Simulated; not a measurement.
Results of a calculation; reference values are marked as such.
Os III, 74 electrons, occupied as [Xe] 4f14 5d6.

Code: a radial shooting solver on a logarithmic mesh with Libxc functionals. Model: scalar-relativistic Kohn-Sham, BLYP, spin-unpolarised, spherical densities, point nucleus.

Energy parts (hartree):
| part | energy |
|---|---|
| total | -17253.8572 |
| kinetic | 19129.1455 |
| electron-nucleus | -42718.5315 |
| Hartree | 6674.2048 |
| exchange-correlation | -338.6760 |

Orbitals (lengths in bohr, moments of r in powers of bohr; <r^-3> diverges for s and p1/2; r(max) is where P^2 peaks; r(90%) holds 90 % of the orbital's charge):
| orbital | occ. | eigenvalue (hartree) | r(max) | <r> | <r^-3> | r(90%) |
|---|---|---|---|---|---|---|
| 1s | 2 | -2715.980 | 0.01102 | 0.01773 | - | 0.0323 |
| 2s | 2 | -473.5308 | 0.06338 | 0.07488 | - | 0.116 |
| 2p | 6 | -412.3739 | 0.05219 | 0.06727 | 21910 | 0.110 |
| 3s | 2 | -110.6715 | 0.1787 | 0.1939 | - | 0.284 |
| 3p | 6 | -92.71925 | 0.1774 | 0.1945 | 4937 | 0.291 |
| 3d | 10 | -72.67581 | 0.1444 | 0.1762 | 626.0 | 0.273 |
| 4s | 2 | -23.84227 | 0.4047 | 0.4318 | - | 0.619 |
| 4p | 6 | -17.95516 | 0.4251 | 0.4594 | 1163 | 0.667 |
| 4d | 10 | -10.65111 | 0.4345 | 0.4890 | 127.3 | 0.732 |
| 5s | 2 | -3.99343 | 0.9130 | 1.006 | - | 1.44 |
| 4f | 14 | -2.53605 | 0.4054 | 0.5566 | 22.94 | 0.909 |
| 5p | 6 | -2.49626 | 1.031 | 1.168 | 180.5 | 1.70 |
| 5d | 6 | -0.83967 | 1.348 | 1.706 | 10.10 | 2.64 |
| 6s | 0 | -0.76939 | 2.332 | 2.638 | - | 3.81 |
| 6p | 0 | -0.51189 | 2.934 | 3.323 | 18.78 | 4.81 |

The highest occupied level is 5d at -22.849 eV. Summed over all electrons, <r^2> = 42.79 bohr^2, which gives a Langevin (diamagnetic) susceptibility term of -33.9 x 10^-6 cm^3/mol. For comparison, the ionisation energy in NIST's Atomic Spectra Database is 25 eV (theoretical). In exact Kohn-Sham theory the highest level is minus the ionisation energy, but local and semilocal functionals leave it too shallow, through self-interaction and a potential that decays too fast; potentials with the right tail come closer.

Beside tabulated values, note that spin-unpolarised runs miss the spin-polarisation part of the exchange energy of open shells.

Cost: the run behind this took 0.17 s of wall time on one thread (processor not recorded).
